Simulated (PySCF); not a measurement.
Isomers of C7H12, one GFN2-xTB conformer each. Single-point energies are computed at PBE0/pcSseg-1 (PySCF, gas phase, no added dispersion term), electronic only.

Task: Rank them by PBE0/pcSseg-1 energy, lowest first (kcal/mol).
A. `C1C[C@H]2CC[C@@H]1C2` (norbornane)
B. `[CH3:1][CH2:2][C@@H:3]1[CH2:4][C:5]12[CH2:6][CH2:7]2` with C1–C2–C3–C4 159°
C. `[CH2:1]=[C:2](/[CH:3]=[CH:4]/[CH3:5])[CH2:6][CH3:7]` with C1–C2–C3–C4 -178°, C1–C2–C6–C7 -99°
D. `C[C@@H]1C[C@@]12C[C@@H]2C`
E. `[CH2:1]=[C:2]=[CH:3][CH2:4][CH2:5][CH2:6][CH3:7]` with C2–C3–C4–C5 -117°, C3–C4–C5–C6 -179°, C4–C5–C6–C7 180° (butylallene)

Result: A (0.0), C (26.4), D (40.3), E (42.3), B (42.7).

As drawn, the highest has a three-membered ring and a quaternary carbon, which the lowest lacks. Neighbours under 2.5 kcal/mol apart (C[C@@H]1C[C@@]12C[C@@H]2C and C=C=CCCCC; C=C=CCCCC and CC[C@@H]1CC12CC2) can change places with a better method, another conformer or zero-point energy. GFN2-xTB itself gives, in the same order: 0.0, 46.5, 45.0, 59.0, 47.1. Both levels put the same isomer lowest; measured from each level's own lowest isomer, the values differ by up to 20.1 kcal/mol (C=C(/C=C/C)CC: 46.5 against 26.4).

Task: Which frontier levels, dipoles and rotational constants go with these structures?

Result: 
```tsv
SMILES	HOMO (eV, PBE0/pcSseg-1)	LUMO (eV)	dipole (D)	A, B, C (MHz)
C1C[C@H]2CC[C@@H]1C2	-8.14	1.27	0.07	3766, 3258, 2828
C=C(/C=C/C)CC	-6.38	-0.52	0.65	3902, 1633, 1248
C[C@@H]1C[C@@]12C[C@@H]2C	-7.40	1.59	0.15	4379, 1875, 1754
C=C=CCCCC	-7.19	0.48	0.53	9579, 865.2, 849.5
CC[C@@H]1CC12CC2	-7.58	1.56	0.11	4301, 1936, 1584
```

Run times: 5 timed runs behind this (PBE0/pcSseg-1 NMR shielding; inputs of 19 atoms) took 23 to 58 s of wall time each (median 39 s), on one thread of Arm Neoverse V1 (where recorded). Some hosts were shared with other jobs.
